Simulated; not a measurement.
Geometry (Å), basis def2-TZVPD:
```xyz
4

Au     0.04597     0.01910     0.03721
Cl    -0.31724     1.56535    -1.58194
O      0.13659    -2.37898     2.01246
C      0.11143    -1.51463     1.30902
```

Output of a run of the program:

```
WARN dft: RAYON_NUM_THREADS=1 ignored (pool sized by the plan → 1); use --threads N
Functional definition: PBE
integrals: 0.08 GiB planned
1006 factors; their error is unknown
mean field: 0.71 GiB planned
mean field evaluation 1: about -19278.5303 eV, gradient 4.7e1 eV
mean field evaluation 2: about -19223.6772 eV, gradient 1.1e2 eV
mean field evaluation 4: about -19284.8111 eV, gradient 1.8e1 eV
mean field evaluation 8: about -19286.3055 eV, gradient 1.4e0 eV
mean field evaluation 16: about -19286.3127 eV, gradient 2.8e-3 eV
mean field evaluation 32: about -19281.1477 eV, gradient 2.3e1 eV
mean field evaluation 64: about -19286.3127 eV, gradient 7.6e-4 eV
mean field evaluation 96: about -19285.6711 eV, gradient 6.2e0 eV
mean field -19286.31274570 eV, -708.7589206724 hartree, gradient 5.8e-6 eV, S^2 0.752313; 9 other end points of the search recorded, 0 dependent functions left out
the calculation of the forces begins
reference -19286.31279510 eV, -708.7589224876 hartree; 25, 24 occupied and 141, 142 virtual orbitals, 1006 factors
Total energy: -19286.31279510 eV, -708.7589224876 hartree
Atom 0 at     0.045972     0.019097     0.037205 Å, force     0.063276    -0.009484     0.079140 eV/Å
Atom 1 at    -0.317242     1.565347    -1.581943 Å, force     0.011263    -0.279093     0.230697 eV/Å
Atom 2 at     0.136590    -2.378976     2.012463 Å, force     0.051193    -1.302510     1.075097 eV/Å
Atom 3 at     0.111429    -1.514628     1.309016 Å, force    -0.125732     1.591087    -1.384934 eV/Å
Dipole moment:     0.018806    -0.113433     0.109894 e Å
```

**Question.** Write an input that produces this run.

**Answer.** Several could match; the one computed here: 
Input:
```yaml
crystal:
  periodic: [false, false, false]
  atoms:
    - {symbol: Au, position_ang: [0.04597234, 0.01909712, 0.03720549]}
    - {symbol: Cl, position_ang: [-0.31724161, 1.56534713, -1.58194313]}
    - {symbol: O, position_ang: [0.13658963, -2.37897596, 2.01246298]}
    - {symbol: C, position_ang: [0.11142928, -1.51462772, 1.30901599]}
basis:
  gaussian:
    orbitals: def2-TZVPD
hamiltonian:
  xc: {name: PBE}
total_charge: 1
magnetization: {spin_polarized: true, initial_magnetization: 1}
output: {forces: true}
```
